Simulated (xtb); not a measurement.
H2ClSi, charge +1, singlet, geometry from GFN2-xTB (a state made from the parent by changing its charge); GFN2-xTB with ALPB(cs2) (xtb).

Here is a job for xtb.
```
$ xtb mol.xyz --gfn 2 --chrg 1 --alpb cs2 --json

# file mol.xyz
4

Si    -0.94269567     0.01012546    -0.02707879
Cl     0.98099277    -0.01053681     0.02817887
H     -1.72598901     1.23865864    -0.06654742
H     -1.75314884    -1.20128934    -0.03339030
```

It wrote (shortened):

```
   ID    Z sym.   atoms
    1   14 Si     1
    2   17 Cl     2
    3    1 H      3, 4

           -------------------------------------------------
          |                Calculation Setup                |
           -------------------------------------------------

           -------------------------------------------------
          |                 G F N 2 - x T B                 |
           -------------------------------------------------

      * Solvation model:               ALPB
        Solvent                        cs2
        Parameter file                 internal GFN2-xTB/ALPB
        Dielectric constant                2.6400E+00
        Reference state                gsolv [1 M gas/solution]
        Free energy shift                  4.9805E-03 Eh       3.1253E+00 kcal/mol
        Temperature                        2.9815E+02 K
        Density                            1.2600E+00 kg/L
        Solvent mass                       7.6140E+01 g/mol
        Interaction kernel             P16
        Born radius scaling (c1)           1.3548E+00
        Born radii integrator          GBOBC
        Born offset                        0.0000E+00 a0       0.0000E+00 AA
        H-bond correction              false
        Ion screening                  false
        Surface tension                    1.0000E-05 Eh       1.5569E+01 dyn/cm
        Grid points                               230 per atom

          ...................................................
          :                      SETUP                      :
          :.................................................:
          :  # basis functions                  22          :
          :  # atomic orbitals                  20          :
          :  # shells                            8          :
          :  # electrons                        12          :
          :  max. iterations                   250          :
          :  Hamiltonian                  GFN2-xTB          :
          :  restarted?                      false          :
          :  GBSA solvation                   true          :
          :  PC potential                    false          :
          :  electronic temp.          300.0000000     K    :
          :  accuracy                    1.0000000          :
          :  -> integral cutoff          0.2500000E+02      :
          :  -> integral neglect         0.1000000E-07      :
          :  -> SCF convergence          0.1000000E-05 Eh   :
          :  -> wf. convergence          0.1000000E-03 e    :
          :  Broyden damping             0.4000000          :
          :  net charge                          1          :
          :  unpaired electrons                  0          :
          ...................................................

 iter      E             dE          RMSdq      gap      omega  full diag
   1     -6.9496922 -0.694969E+01  0.187E+01    4.56       0.0  T
   2     -6.9761595 -0.264673E-01  0.137E+01    3.90       1.0  T
   3     -6.9781910 -0.203151E-02  0.287E+00    3.78       1.0  T
   4     -6.9804496 -0.225858E-02  0.118E+00    3.83       1.0  T
   5     -6.9807917 -0.342071E-03  0.351E-01    4.05       1.0  T
   6     -6.9808347 -0.430504E-04  0.292E-01    3.93       1.0  T
   7     -6.9810211 -0.186321E-03  0.216E-01    4.00       1.0  T
   8     -6.9809239  0.971469E-04  0.255E-01    3.93       1.0  T
   9     -6.9810463 -0.122389E-03  0.682E-02    3.97       1.0  T
  10     -6.9810555 -0.918679E-05  0.192E-02    3.99       2.6  T
  11     -6.9810553  0.213237E-06  0.198E-02    3.99       2.5  T
  12     -6.9810559 -0.671918E-06  0.112E-03    3.98      44.7  T
  13     -6.9810559 -0.169244E-08  0.627E-04    3.98      79.8  T
  14     -6.9810560 -0.784563E-09  0.204E-05    3.98    2447.3  T

   *** convergence criteria satisfied after 14 iterations ***

         :::::::::::::::::::::::::::::::::::::::::::::::::::::
         ::                     SUMMARY                     ::
[...]
         :: total energy              -6.947222757710 Eh    ::
[...]
         :: total charge               1.000000000000 e     ::
         :::::::::::::::::::::::::::::::::::::::::::::::::::::

           -------------------------------------------------
          |                Property Printout                |
           -------------------------------------------------

    * Orbital Energies and Occupations

         #    Occupation            Energy/Eh            Energy/eV
      -------------------------------------------------------------
         1        2.0000           -1.1608301             -31.5878
         2        2.0000           -0.8192545             -22.2931
         3        2.0000           -0.5869103             -15.9706
         4        2.0000           -0.5797067             -15.7746
         5        2.0000           -0.5688064             -15.4780
         6        2.0000           -0.5416315             -14.7385 (HOMO)
         7                         -0.3952990             -10.7566 (LUMO)
         8                         -0.3153117              -8.5801
         9                         -0.2810924              -7.6489
        10                         -0.2614315              -7.1139
        11                         -0.2316325              -6.3030
        12                         -0.1611481              -4.3851
        13                         -0.1030991              -2.8055
        14                         -0.1001303              -2.7247
        15                         -0.0982659              -2.6740
        16                         -0.0884803              -2.4077
        17                         -0.0793242              -2.1585
       ...                                ...                  ...
        20                          0.7027815              19.1237
      -------------------------------------------------------------
                  HL-Gap            0.1463325 Eh            3.9819 eV
             Fermi-level           -0.4684652 Eh          -12.7476 eV

     #   Z          covCN         q      C6AA      α(0)
     1  14 Si       2.646     0.569   172.125    28.809
     2  17 Cl       0.806     0.183    93.763    14.813
     3   1 H        0.920     0.124     1.583     1.968
     4   1 H        0.920     0.124     1.583     1.968

 Mol. C6AA /au·bohr⁶  :        625.463814
 Mol. C8AA /au·bohr⁸  :      32435.260496
 Mol. α(0) /au        :         47.558049

Wiberg/Mayer (AO) data.
largest (>0.10) Wiberg bond orders for each atom

 ---------------------------------------------------------------------------
     #   Z sym  total        # sym  WBO       # sym  WBO       # sym  WBO
 ---------------------------------------------------------------------------
     1  14 Si   3.485 --     2 Cl   1.718     3 H    0.883     4 H    0.883
     2  17 Cl   1.820 --     1 Si   1.718
     3   1 H    0.985 --     1 Si   0.883
     4   1 H    0.985 --     1 Si   0.883
 ---------------------------------------------------------------------------

Topologies differ in total number of bonds
Writing topology from bond orders to xtbtopo.mol

molecular dipole:
                 x           y           z       tot (Debye)
 q only:       -1.488       0.016      -0.043
   full:       -1.059       0.011      -0.030       2.694
molecular quadrupole (traceless):
                xx          xy          yy          xz          yz          zz
 q only:        4.451      -0.060      -1.242       0.220      -0.029      -3.210
  q+dip:        6.056      -0.075      -1.069       0.317      -0.057      -4.986
   full:        3.911      -0.067      -2.324       0.158       0.008      -1.587

           -------------------------------------------------
          | TOTAL ENERGY               -6.947222757710 Eh   |
          | GRADIENT NORM               0.002065694708 Eh/α |
          | HOMO-LUMO GAP               3.981910212907 eV   |
           -------------------------------------------------

normal termination of xtb
```
